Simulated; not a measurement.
Results of a calculation; reference values are marked as such.
Species: Es28+. Configuration: [Xe] 4f14 5d3.

Code: a radial shooting solver on a logarithmic mesh with Libxc functionals. Model: Dirac Kohn-Sham, LB94 model potential, spin-unpolarised, spherical densities, finite nucleus; open shells fill j = l - 1/2 first; Fermi nuclear charge, rms radius 5.85 fm (estimated from 0.836 A^(1/3) + 0.57 fm).

Energy parts (eV):
kinetic: 1175631.18
electron-nucleus: -2358134.79
Hartree: 280882.23
(The LB94 potential has no energy functional, so no total or exchange-correlation energy is given.)

Orbitals (lengths in bohr, moments of r in powers of bohr):
orbital,occ.,eigenvalue (eV),<1/r>
1s1/2,2,-139790.8,140.7
2s1/2,2,-27526.81,36.24
2p1/2,2,-26697.64,36.35
2p3/2,4,-21108.53,24.87
3s1/2,2,-7692.295,13.07
3p1/2,2,-7300.560,13.01
3p3/2,4,-5986.888,9.967
3d3/2,4,-5362.272,9.874
3d5/2,6,-5107.438,9.310
4s1/2,2,-2594.470,5.623
4p1/2,2,-2411.699,5.532
4p3/2,4,-2054.192,4.484
4d3/2,4,-1762.157,4.324
4d5/2,6,-1697.679,4.126
4f5/2,6,-1314.742,3.907
4f7/2,8,-1296.534,3.833
5s1/2,2,-1137.571,2.692
5p1/2,2,-1058.934,2.607
5p3/2,4,-950.9513,2.227
5d3/2,3,-829.2069,2.086
5d5/2,0,-810.4047,2.017
6s1/2,0,-646.0833,1.541
6p1/2,0,-609.2501,1.495
6p3/2,0,-563.1692,1.338

The highest occupied level is 5d3/2 at -829.21 eV. For comparison, the ionisation energy in NIST's Atomic Spectra Database is 824 eV (theoretical). In exact Kohn-Sham theory the highest level is minus the ionisation energy, but local and semilocal functionals leave it too shallow, through self-interaction and a potential that decays too fast; potentials with the right tail come closer.

Beside tabulated values, note that spin-unpolarised runs miss the spin-polarisation part of the exchange energy of open shells.

Time and hardware: the calculation behind this needed 0.21 s (wall time) on one thread (processor not recorded).
